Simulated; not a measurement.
Results of a calculation; reference values are marked as such.
Effect of the nuclear size on neutral seaborgium, [Rn] 5f14 6d4 7s2. Code: a radial shooting solver on a logarithmic mesh with Libxc functionals. Model: Dirac Kohn-Sham, relativistic LDA (MacDonald-Vosko exchange, VWN5 correlation), spin-unpolarised, spherical densities, finite nucleus; open shells are shared between the two j in proportion to 2j + 1; Fermi nuclear charge, rms radius 5.97 fm. The rms radius is varied about that value; shifts are against it.

| rms radius (fm) | total energy shift (eV) | density at nucleus (e/bohr^3) | 1s1/2 shift (meV) | 2s1/2 shift (meV) | 6s1/2 shift (meV) | 6p1/2 shift (meV) | 7s1/2 shift (meV) | 6d5/2 shift (meV) | 7p1/2 (empty) shift (meV) |
|---|---|---|---|---|---|---|---|---|---|
| 4.9761 | -444 | 2.323e+07 | -162000 | -32000 | -131 | -8.58 | -11.1 | 5.41 | 1.33 |
| 5.4296 | -243 | 2.166e+07 | -88600 | -17500 | -71.6 | -4.71 | -6.05 | 2.96 | 0.726 |
| 5.9666 | 0 | 2.009e+07 | 0.000 | 0.000 | 0.000 | 0.000 | 0.000 | 0.000 | 0.000 |
| 6.4618 | 228 | 1.885e+07 | 83200 | 16400 | 67.1 | 4.46 | 5.67 | -2.78 | -0.680 |
| 7.1778 | 564 | 1.732e+07 | 206000 | 40600 | 166 | 11.1 | 14.0 | -6.87 | -1.68 |

Slopes of the eigenvalues against <r^2> in GHz/fm^2, as finite differences over the two radii next to the reference (eigenvalue slopes, not the field-shift constants of lines): 1s1/2 3380000, 2s1/2 668000, 6s1/2 2730, 6p1/2 181, 7s1/2 231, 6d5/2 -113, 7p1/2 (empty) -27.7.

Run times: 5 timed runs behind this needed 0.25 s of wall time each, on one thread (processor not recorded).
